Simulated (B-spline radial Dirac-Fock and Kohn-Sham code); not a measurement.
Relativistic shifts of the levels of No³⁺

System: nobelium as No³⁺, [Rn] 5f13.

Both columns are ΔSCF binding energies of the configuration average from an atomic code on a B-spline grid: non-relativistic Hartree-Fock with a point nucleus, and Dirac-Fock with a finite nucleus and the Coulomb interaction alone, averaged over the two j levels with weights 2j+1.

| shell | Hartree-Fock (eV) | Dirac-Fock (eV) | shift (eV) | shift (%) |
| --- | --- | --- | --- | --- |
| 1s | 125161.0 | 150303.6 | +25142.61 | +20.09 |
| 2s | 22336.7 | 29426.7 | +7089.97 | +31.74 |
| 2p | 21659.3 | 24132.6 | +2473.39 | +11.42 |
| 3s | 5898.7 | 7757.1 | +1858.39 | +31.50 |
| 3p | 5560.8 | 6282.2 | +721.43 | +12.97 |
| 3d | 4935.8 | 4908.0 | -27.86 | -0.56 |
| 4s | 1619.8 | 2150.7 | +530.87 | +32.77 |
| 4p | 1456.8 | 1658.0 | +201.19 | +13.81 |
| 4d | 1153.4 | 1144.5 | -8.93 | -0.77 |
| 5s | 393.1 | 534.6 | +141.48 | +35.99 |
| 5p | 324.2 | 372.6 | +48.34 | +14.91 |
| 5d | 201.1 | 195.1 | -5.96 | -2.97 |
| 5f | 52.57 | 41.56 | -11.01 | -20.94 |
| 6s | 77.87 | 104.5 | +26.68 | +34.27 |
| 6p | 55.85 | 62.47 | +6.61 | +11.84 |

Relativity binds 1s, 2s, 2p, 3s, 3p, 4s, 4p, 5s, 5p, 6s, 6p more strongly, among those listed most of all 5s in relative terms, and 3d, 4d, 5d, 5f more weakly, because the contracted s and p shells screen the nucleus better.

Values without a named source are computed, but for edge energies of neutral atoms, which are taken from tables.
